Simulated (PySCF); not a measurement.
Several structures and their simulated spectra, in scrambled order.

A. `[C@@]1(C=C)(C(=O)F)[C@H](C=C)C1`
B. SMILES [SiH2]1[SiH](/C=C\C)[SiH2][SiH2]1
C. SMILES C[C@@H]1[SiH2]C[C@H]1F

Spectrum 1. 1H NMR (500 MHz, computed): δ 6.94 (m, 1H), 5.97 (m, 1H), 4.97 (m, 1H), 4.26 (m, 1H), 4.24 (m, 2H), 4.18 (m, 2H), 4.12 (m, 1H), 1.99 (d, 3H). 13C{1H} NMR (computed): δ 157.2 (CH), 127.4 (CH), 29.0 (CH3).

Spectrum 2. 1H NMR (500 MHz, computed): δ 6.98 (m, 1H), 5.75 (m, 1H), 5.68 (m, 1H), 5.63 (m, 1H), 5.54 (m, 1H), 5.08 (m, 1H), 2.46 (m, 1H), 1.97 (m, 1H), 1.43 (m, 1H). 13C{1H} NMR (computed): δ 172.0 (C), 143.0 (CH), 140.8 (CH), 125.3 (CH2), 121.1 (CH2), 42.5 (CH), 34.0 (C), 21.4 (CH2).

Spectrum 3. 1H NMR (500 MHz, computed): δ 4.79 (m, 1H), 4.49 (m, 1H), 3.98 (m, 1H), 2.23 (m, 1H), 1.87 (m, 1H), 1.74 (m, 1H), 1.35 (d, 3H). 13C{1H} NMR (computed): δ 97.8 (CH), 35.1 (CH), 19.3 (CH3), 18.0 (CH2).

PySCF 2.14.0 with density-fitted response routines calculation with GFN2-xTB structure and shielding tensors at PBE0/pcSseg-1 (GIAO); equivalent nuclei averaged, gas phase, a single conformation, no relativistic terms.

References, each an isolated molecule treated in the same way: TMS for 1H (31.72 ppm), 13C (186.93 ppm). Splittings of carbon signals by F and P are missing where no couplings were computed. Where no couplings were computed, multiplicities follow the n + 1 count of equivalent neighbours, and m marks all less simple cases (inequivalent or close neighbours, rings, F or P nearby). Shifts are as computed. Against solution values, carbons near 30 ppm lie about +3 ppm off and those near 130 ppm about +5 ppm. Of 1211 compounds with measured shifts, 218 miss one by over three times the rms of a fit or turn the order of signals round; such compounds aren't used in these exercises.

**Question.** Which spectrum belongs to which compound?

**Answer.** 1–B, 2–A, 3–C.

- Spectrum 1 (B): 3 13C signals; δC 157.2 is an alkene CH; δC 127.4 is an alkene CH.
- Spectrum 2 (A): 8 13C signals; δC 143.0 is an alkene CH; δC 140.8 is an alkene CH.
- Spectrum 3 (C): 4 13C signals; δC 97.8 is an sp3 CH bonded to F; δC 19.3 is a methyl carbon.

Cost: 3 timed runs behind this (PBE0/pcSseg-1 NMR shielding; inputs of 15 to 19 atoms) took 22 s to 1.8 min of wall time each, on one thread of Arm Neoverse V1 (where recorded). Some hosts were shared with other jobs.
